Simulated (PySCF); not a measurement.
Lewis adducts of Al(Cl)3. All species are isolated molecules in the gas phase. One relaxed conformer stands for each flexible species; it need not be the lowest. Strings in code marks are SMILES.

The charge on the central atom (Mulliken) from two functionals at the same geometries (PBE0-D3(BJ)/def2-SVP), both in PySCF: PBE-D3(BJ)/def2-TZVP and TPSSh-D3(BJ)/def2-TZVP. 

```json
[
 {"species": "adduct with H2O ([Al(Cl)3(H2O)])", "PBE-D3(BJ)/def2-TZVP (e)": "0.43"},
 {"species": "adduct with N(CH3)3 ([Al(Cl)3(N(CH3)3)])", "PBE-D3(BJ)/def2-TZVP (e)": "0.43"},
 {"species": "adduct with O(CH3)2 ([Al(Cl)3(O(CH3)2)])", "PBE-D3(BJ)/def2-TZVP (e)": "0.42"},
 {"species": "adduct with pyridine ([Al(Cl)3(pyridine)])", "PBE-D3(BJ)/def2-TZVP (e)": "0.39"},
 {"species": "adduct with CH3CN ([Al(Cl)3(CH3CN)])", "PBE-D3(BJ)/def2-TZVP (e)": "0.37"},
 {"species": "adduct with CH3OH ([Al(Cl)3(CH3OH)])", "PBE-D3(BJ)/def2-TZVP (e)": "0.43"}
]
```

Q: What does TPSSh-D3(BJ)/def2-TZVP give for each?

A: 
- adduct with H2O ([Al(Cl)3(H2O)]): 0.55
- adduct with N(CH3)3 ([Al(Cl)3(N(CH3)3)]): 0.53
- adduct with O(CH3)2 ([Al(Cl)3(O(CH3)2)]): 0.52
- adduct with pyridine ([Al(Cl)3(pyridine)]): 0.51
- adduct with CH3CN ([Al(Cl)3(CH3CN)]): 0.50
- adduct with CH3OH ([Al(Cl)3(CH3OH)]): 0.54
Over these rows, drawn at random from the members with no instability flagged (it was tested for open shells, ions and some series alone), PBE minus TPSSh-D3(BJ): mean -0.11 e, from -0.13 e to -0.10 e.
